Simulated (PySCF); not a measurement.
Compound: C₅H₅OP.
SMILES: `C=Pc1ccoc1`

Torsions of this conformer, `[CH2:1]=[P:2][c:3]1[cH:4][cH:5][o:6][cH:7]1`: C1–P2–C3–C4 -150°.

The closed-shell ground state was solved at several levels (PySCF, density fitting, gas phase, non-relativistic). Geometry: GFN2-xTB, one conformer, isolated molecule.

```csv
level,basis functions,HOMO (eV),LUMO (eV),gap (eV),dipole (D)
CAM-B3LYP/def2-SVPD,187,-7.94,-0.66,7.28,0.70
PBE0/pcSseg-1,151,-6.72,-1.76,4.96,0.84
```

**Question.** What might PBE0/def2-SVPD (187 basis functions) give for the same quantities?

**Answer.** HOMO -6.72 eV, LUMO -1.77 eV, gap 4.95 eV, dipole 0.83 D.

**Question.** How far do the dipole and the HOMO energy spread over the levels?

**Answer.** The dipole runs from 0.70 to 0.84 D (mean 0.79 D) and the HOMO from -7.94 to -6.72 eV.

***

Species: C₅H₂N (charge +1).
SMILES: `C#CC#CC#[NH+]`

The closed-shell ground state was solved at several levels (PySCF, density fitting, gas phase, non-relativistic). Geometry: PBE0-D3(BJ)/def2-SVP; no solvent, vibrations or thermal averaging.

```csv
level,basis functions,total energy (Eh),HOMO (eV),LUMO (eV),gap (eV)
B3LYP/pcJ-1,182,-246.0532,-13.06,-8.32,4.74
CAM-B3LYP/def2-SVPD,136,-245.7264,-14.37,-7.08,7.29
```

Problem. What might PBE0/pcSseg-1 (112 basis functions) give for the same quantities?

Solution. Total energy -245.7093 Eh, HOMO -13.28 eV, LUMO -8.15 eV, gap 5.13 eV.

Problem. Over all these levels, which gives the widest orbital gap and which the narrowest?

Solution. CAM-B3LYP/def2-SVPD (range-separated hybrid) has the widest, 7.29 eV, and B3LYP/pcJ-1 (global hybrid, 20 % exact exchange) the narrowest, 4.74 eV. Functional and basis both differ between the two, so the spread mixes both effects.

Wall times: B3LYP/pcJ-1 indirect spin-spin coupling (8 atoms), 20 s; TDDFT CAM-B3LYP/def2-SVPD (2 runs, 8 to 12 atoms), 19 to 30 s each; PBE0/pcSseg-1 NMR shielding (2 runs, 8 to 12 atoms), 5.5 to 76 s each; TDDFT PBE0/def2-SVPD (12 atoms), 98 s. They ran on one thread of Arm Neoverse V2 or Intel Xeon 6975P-C (where recorded). This isn't a like-for-like benchmark. Some hosts were shared, so the times are rough.
